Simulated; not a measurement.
Isolated molecules relaxed with PBE0-D4/def2-TZVP; ΔE leaves out vibrations. CCSD(T)/CBS is the MP2 limit (def2-TZVPP, def2-QZVPP) plus CCSD(T) − MP2 in def2-TZVPP, frozen cores. This one scheme is used for every species. Functionals use def2-TZVPP. B3LYP here is the variant with VWN-RPA as its local correlation; programs differ in this. For Ge outer-core shells are correlated without core-valence functions, which leaves a few kJ/mol of doubt a bond. Scalar relativity is left out up to krypton. One conformer a species, not always the lowest.

Reaction (ligand exchange at a Ge–O bond): `FC(F)(F)[O][GeH2][O]C(F)(F)F` + H–F → `[F][GeH2][O]C(F)(F)F` + `OC(F)(F)F`

(1) Is it downhill or uphill in electronic energy at CCSD(T)/CBS, and by how much? (An estimate is asked.)

(2) What do these levels give: r2SCAN-D4, PBE0-D4, B3LYP-D4, B2PLYP, PBE0, B3LYP, HF/def2-TZVPP, MP2/def2-TZVPP, SCS-MP2/def2-TZVPP, HF/def2-QZVPP, HF/CBS(def2), MP2/CBS(def2)? (An estimate is asked.)

Largest T1 diagnostic among the species: 0.012.

## Answers

(1) Computed: Downhill: ΔE = -22.3 kJ/mol.

(2) The calculation gave: r2SCAN-D4 -31.7, PBE0-D4 -28.3, B3LYP-D4 -28.7, B2PLYP -33.0, PBE0 -34.4, B3LYP -39.0, HF/def2-TZVPP -40.9, MP2/def2-TZVPP -21.7, SCS-MP2/def2-TZVPP -26.3, HF/def2-QZVPP -42.3, HF/CBS(def2) -42.4, MP2/CBS(def2) -20.7 kJ/mol.

In def2-TZVPP, CCSD(T) changes the Hartree–Fock value by +17.6 kJ/mol (the triples alone add +2.2 kJ/mol) and MP2 changes it by +19.2 kJ/mol. The D4 term adds +10.3 kJ/mol with B3LYP and +6.1 kJ/mol with PBE0; it sums over pairs of atoms, weighted by their polarisabilities, and B3LYP, whose exchange is more repulsive, gets the larger term.

Wall-clock times of runs on species here (2 to 13 atoms): CCSD(T)/def2-QZVPP single point, 0.75 s on 2 threads; PBE0-D4/def2-TZVP vibrational analysis (3 runs), 1.2 s to 2.3 min each on 2 to 4 threads, plus one NVIDIA H100 GPU for one of the runs. The processor was AMD EPYC 7R13 (where recorded). Some hosts and some GPUs were shared, and the program was a development build.
